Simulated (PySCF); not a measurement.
Cost against size for one kind of job: PySCF, GIAO PBE0/pcSseg-1 NMR shielding, non-relativistic, gas phase; work: shieldings, ring-centre shieldings, charges and field gradients. Hardware: one thread, Arm Neoverse N1 (aarch64), shared host. The host was shared with other jobs, so the times are rough.

```csv
species (SMILES),atoms,electrons,basis functions,SCF cycles,wall time
COc1c[n-]nn1,11,52,139,14,?
C1C[C@@H](C2CC2)[SiH2]1,19,62,186,12,49 s
B1C=C(CC2CC2)[SiH2]O1,20,74,215,14,?
C[C@@H]1N[SiH2]N(C)[SiH2][C@@H]1F,22,88,232,14,88 s
CCC(F)(F)[Si@@H]1C[SiH2][SiH2]1,21,96,234,13,?
FC(F)=C(F)[C@@H]1C[C@H](F)CC=N1,19,92,239,14,96 s
Oc1cccc([SiH2][SiH2]S)c1,20,98,241,14,1.7 min
```

Question: Estimate the withheld figures.

Answer: `COc1c[n-]nn1`: 20 s; `B1C=C(CC2CC2)[SiH2]O1`: 67 s; `CCC(F)(F)[Si@@H]1C[SiH2][SiH2]1`: 88 s.
